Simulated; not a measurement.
A nudged elastic band was laid between two geometries of C2H10OSi2 (15 atoms, charge 0, multiplicity 1).

Computed with RKS LDA/STO-3G.

- movable images: 5
- climbing image: yes
- spring: 5.0 eV/Å²
- optimiser: quadratic models (default)
- start path: through a guess of the saddle point
- force threshold: 0.03 eV/Å
- iteration limit: 60
- end points: relaxed

Initial state:

```xyz
15
Properties=species:S:1:pos:R:3
C -2.302 -0.625 -1.007
C -0.934 -0.615 -0.293
O 0.033 0.009 -1.181
Si 1.576 0.011 -0.410
Si 1.665 1.192 1.505
H -2.241 -1.200 -1.943
H -3.065 -1.084 -0.358
H -2.613 0.404 -1.248
H -0.656 -1.669 -0.031
H -1.037 -0.066 0.678
H 1.986 -1.363 -0.133
H 2.470 0.564 -1.411
H 1.284 2.576 1.304
H 0.796 0.638 2.525
H 3.017 1.178 2.031
```

Final state:

```xyz
15
Properties=species:S:1:pos:R:3
C -2.102 -0.622 -0.944
C -0.805 -0.672 -0.129
O 0.330 -0.137 -0.923
Si 2.038 -0.536 -0.040
Si 1.628 1.120 1.496
H -2.034 -1.269 -1.834
H -2.935 -0.983 -0.318
H -2.322 0.409 -1.262
H -0.558 -1.706 0.209
H -0.845 -0.014 0.765
H 0.327 -0.726 -1.765
H 2.646 0.467 -0.968
H 1.028 2.349 0.993
H 0.739 0.722 2.578
H 2.843 1.546 2.171
```

Q: Which bonds break or form, and what moves?

A: Bonds broken: Si4–H11. Bonds formed: O3–H11.

Q: Give the energies along the band, and the barrier.

A: The forces met the threshold. The highest image is number 4 of 0 to 6, 2.83 eV above the first end and 0.28 eV above the last; the last end lies 2.56 eV above the first. Neighbouring images differ by up to 1.7 eV, so the band resolves the path poorly. A vibrational analysis at the climbing image gives one clearly imaginary mode, 696i cm⁻¹: a first-order saddle point. The orbitals stay closed-shell, which can raise the energy where a bond breaks towards radicals; this wasn't checked here. Limits of this set-up: minimal basis.

| image | path coordinate (Å) | energy (eV) | Si4–H11 (Å) | O3–H11 (Å) |
| --- | --- | --- | --- | --- |
| 0 | 0.00 | 0.00 | 1.46 | 2.61 |
| 1 | 0.78 | 0.01 | 1.46 | 2.60 |
| 2 | 1.56 | 0.08 | 1.46 | 2.54 |
| 3 | 2.33 | 1.13 | 1.45 | 2.06 |
| 4 | 3.11 | 2.83 | 1.63 | 1.25 |
| 5 | 4.19 | 2.58 | 2.38 | 1.03 |
| 6 | 5.28 | 2.56 | 2.44 | 1.03 |

Q: What is the geometry of the highest image?

A: 
```xyz
15
Properties=species:S:1:pos:R:3
C -2.172 -0.736 -0.944
C -0.866 -0.332 -0.239
O 0.188 -0.077 -1.239
Si 1.903 -0.197 -0.357
Si 1.656 0.955 1.577
H -2.033 -1.673 -1.506
H -2.967 -0.888 -0.196
H -2.491 0.052 -1.644
H -0.544 -1.130 0.471
H -1.012 0.600 0.354
H 0.882 -1.123 -1.225
H 2.563 0.818 -1.193
H 1.111 2.294 1.420
H 0.807 0.278 2.539
H 2.952 1.109 2.211
```

Run time: 3.9 min on 1 thread of Arm Neoverse V2, on a shared host, peak memory 0.1 GiB.
